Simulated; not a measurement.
IRb, triplet, at the geometry of the source list (a higher spin typed on purpose: for a closed-shell molecule this is an excited state) (all electrons, no relativity).

The input:
Input:
```yaml
crystal:
  periodic: [false, false, false]
  atoms:
    - {symbol: Rb, position_ang: [-1.08960000, -0.77400000, -0.92830000]}
    - {symbol: I, position_ang: [1.08960000, 0.77400000, 0.92830000]}
basis:
  gaussian:
    orbitals: STO-3G
hamiltonian:
  xc: pbe0
magnetization: {spin_polarized: true, initial_magnetization: 2}
```

Task: Predict the total energy from PBE0/STO-3G run with an electronic-structure code.

Result: -9761.2931 Eh

Task: What <S^2> does PBE0/STO-3G give?

Result: 2.001
